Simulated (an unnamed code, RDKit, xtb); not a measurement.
Species: CH$_{6}$Ge (charge 0, singlet). SMILES: [CH3][GeH3]

Atoms: C1, Ge2, H3, H4, H5, H6, H7, H8. Bonds: C1-Ge2, C1-H3, C1-H4, C1-H5, Ge2-H6, Ge2-H7, Ge2-H8.

Optimised bond lengths (Å) and angles (degrees) at several levels: UFF with RDKit; GFN2-xTB with xtb; SVWN5/def2-TZVP with the unnamed code; r2SCAN/def2-TZVP with the unnamed code; PBE0/def2-TZVP with the unnamed code; wB97X-V/def2-TZVP with the unnamed code; MP2/def2-TZVP with the unnamed code.

```tsv
coordinate	UFF	GFN2-xTB	SVWN5/def2-TZVP	r2SCAN/def2-TZVP	PBE0/def2-TZVP	wB97X-V/def2-TZVP	MP2/def2-TZVP
C1-Ge2	1.944	1.959	1.935	1.954	1.953	1.952	1.963
C1-H3	1.109	1.087	1.099	1.090	1.091	1.092	1.090
Ge2-H6	1.550	1.494	1.541	1.536	1.539	1.537	1.541
Ge2-C1-H3	109.4	110.8	110.3	110.3	110.3	110.4	110.5
H3-C1-H4	109.5	108.1	108.6	108.6	108.6	108.5	108.5
C1-Ge2-H6	109.4	111.4	110.5	110.4	110.4	110.4	110.2
H6-Ge2-H7	109.6	107.4	108.5	108.5	108.5	108.6	108.7
```
